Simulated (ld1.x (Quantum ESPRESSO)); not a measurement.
## Scattering properties, TM potential for neptunium

ld1.x (Quantum ESPRESSO) 7.5 input, shortened:

```
&input
   title='Np', zed=93., rel=2, dft='PBESOL', iswitch=3,
   config='[Rn] 5f4 6d1 7s1.75 7p0', rel_dist='average'
 /
 &inputp
   pseudotype=2, tm=.true., lloc=0,
   nlcc=.false.
 /
4
6P  2  1   6.00   0.00  1.65  1.65  0.0
6D  3  2   1.00   0.00  4.20  4.20  0.0
5F  4  3   4.00   0.00  1.70  1.70  0.0
6S  1  0   2.00   0.00  2.00  2.00  0.0
 &test
   configts(1)='5f4 6s2 6p6 6d1 7s1.75 7p0'
 /
```

Open shells are filled in proportion to 2j + 1 (rel_dist='average').

Occupied shells without a wave of their own: 7s. They enter only through the test configuration that unscreens the potential.

The phase is arctan(r·u′/u) with u = r·R(r), unwrapped; energies in Ry, scanned from -6 to 5 Ry. A pole is an energy at which the radial function vanishes at the test radius. The pseudo phase is shifted by a multiple of π to meet the all-electron one at the reference energy, and phase errors are pseudo minus all-electron; the curves can meet again beyond the range given. Levels narrower than the energy grid can be missing from the lists of poles. n/a: not evaluated, since a narrow level or a reset projector energy made the automatic matching unsafe.

```tsv
channel	radius (bohr)	reference energy (Ry)	poles, all-electron	poles, pseudo	unbroken range about the reference energy with phases within 0.05 rad	phase error 1 Ry above the reference energy (rad)
s	4.53	-3.76	0.02, 2.92	-0.10, 2.32	below -0.8	-0.000
p1/2	4.53	-2.40	0.53, 3.59	0.52, 3.46	n/a	n/a
p3/2	4.53	-1.70	-1.68, 0.86, 4.14	-1.68, 0.82, 3.79	below -0.1	-0.001
d3/2	4.53	-0.29	-0.14, 2.00	-0.14, 2.03	below 0.7	+0.048
d5/2	4.53	-0.25	-0.07, 2.10	-0.07, 2.10	below 3.4	+0.019
f5/2	4.53	-0.45	1.42, 4.07	1.41, 4.06	n/a	n/a
f7/2	4.53	-0.38	-0.37, 1.45, 4.11	-0.37, 1.43, 4.09	below 2.4	-0.016
```

An occupied level of the Bessel-basis test differs from the generator's by 0.89 Ry, so cutoffs and ghosts were not judged. The potential misses its own reference levels by up to 0.6 eV.

Phases in the s channel:

```
E (Ry)  all-electron  pseudo
 -6.00         1.477   1.477
 -5.74         1.474   1.474
 -5.48         1.472   1.472
 -5.22         1.469   1.469
 -4.96         1.466   1.466
 -4.70         1.463   1.463
 -4.44         1.459   1.459
 -4.18         1.455   1.455
 -3.92         1.451   1.451
 -3.66         1.447   1.447
 -3.40         1.441   1.441
 -3.14         1.434   1.434
 -2.88         1.427   1.427
 -2.62         1.418   1.418
 -2.36         1.407   1.407
 -2.10         1.393   1.393
 -1.84         1.375   1.375
 -1.58         1.350   1.350
 -1.32         1.312   1.310
 -1.06         1.243   1.238
 -0.80         1.069   1.039
 -0.54         0.086  -0.339
 -0.28        -1.314  -1.427
 -0.02        -1.551  -1.614
  0.24        -1.653  -1.718
  0.50        -1.737  -1.838
  0.76        -1.848  -2.100
  1.02        -2.092  -3.245
  1.28        -3.062  -4.288
  1.54        -4.194  -4.521
  1.80        -4.470  -4.616
  2.06        -4.576  -4.672
  2.32        -4.635  -4.713
  2.58        -4.674  -4.749
  2.84        -4.704  -4.788
  3.10        -4.730  -4.838
  3.36        -4.756  -4.923
  3.62        -4.783  -5.153
  3.88        -4.817  -6.523
  4.14        -4.865  -7.504
  4.40        -4.950  -7.680
  4.66        -5.163  -7.751
  4.92        -6.186  -7.792
```

Time and hardware: the run behind this took 20 s of wall time on one thread (processor not recorded).
